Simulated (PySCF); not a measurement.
Molecule: 1-chloro-4-fluorobenzene (Fc1ccc(Cl)cc1, C6H4ClF).

Molfile (atoms numbered from 1):
```
C6H4ClF
     RDKit          3D

 12 12  0  0  0  0  0  0  0  0999 V2000
   -2.0015    0.2214   -0.0938 F   0  0  0  0  0  0  0  0  0  0  0  0
   -0.6737    0.1473   -0.0361 C   0  0  0  0  0  0  0  0  0  0  0  0
    0.0698    1.3206    0.0135 C   0  0  0  0  0  0  0  0  0  0  0  0
    1.4587    1.2433    0.0711 C   0  0  0  0  0  0  0  0  0  0  0  0
    2.0816   -0.0046    0.0790 C   0  0  0  0  0  0  0  0  0  0  0  0
    3.8096   -0.1010    0.1495 Cl  0  0  0  0  0  0  0  0  0  0  0  0
    1.3273   -1.1768    0.0303 C   0  0  0  0  0  0  0  0  0  0  0  0
   -0.0618   -1.1007   -0.0274 C   0  0  0  0  0  0  0  0  0  0  0  0
   -0.4453    2.2826    0.0060 H   0  0  0  0  0  0  0  0  0  0  0  0
    2.0637    2.1503    0.1098 H   0  0  0  0  0  0  0  0  0  0  0  0
    1.8308   -2.1446    0.0378 H   0  0  0  0  0  0  0  0  0  0  0  0
   -0.6775   -2.0009   -0.0659 H   0  0  0  0  0  0  0  0  0  0  0  0
  1  2  1  0
  2  3  1  0
  3  4  2  0
  4  5  1  0
  5  6  1  0
  5  7  2  0
  7  8  1  0
  8  2  2  0
  3  9  1  0
  4 10  1  0
  7 11  1  0
  8 12  1  0
M  END
```

Geometry PBE0-D3(BJ)/def2-SVP throughout; GIAO in PySCF 2.14, gas phase, one conformer, non-relativistic; equivalent atoms averaged; functional PBE0.

For orientation, cc-pVTZ gives these absolute shieldings σ: F1 295.0, C2 19.6, C5 48.1, C4/C7 52.3, C3/C8 67.0, Cl6 733.8, H10/H11 23.84, H9/H12 24.22 ppm.

A run gave: F1 294.7, C2 11.7, C5 40.1, C4/C7 44.9, C3/C8 59.7, Cl6 708.8, H10/H11 23.90, H9/H12 24.26 ppm (absolute shieldings σ).

Which basis set was used in that run?
A. STO-3G
B. 6-311+G(2d,p)
C. pcSseg-1
D. IGLO-III
E. 6-31G

Results:

D. C5 tells them apart best: IGLO-III gives 40.1, pcSseg-1 gives 44.6, STO-3G gives 120.2, 6-311+G(2d,p) gives 48.2, 6-31G gives 66.4 ppm.

Wall-clock times with 12 atoms in the input: PBE0/STO-3G NMR shielding, 3.7 s; PBE0/6-31G NMR shielding, 7.4 s; PBE0/pcSseg-1 NMR shielding, 15 s; PBE0/6-311+G(2d,p) NMR shielding, 28 s; PBE0/cc-pVTZ NMR shielding, 48 s; PBE0/IGLO-III NMR shielding, 54 s. They ran on one thread (processor not recorded). This isn't a like-for-like benchmark.
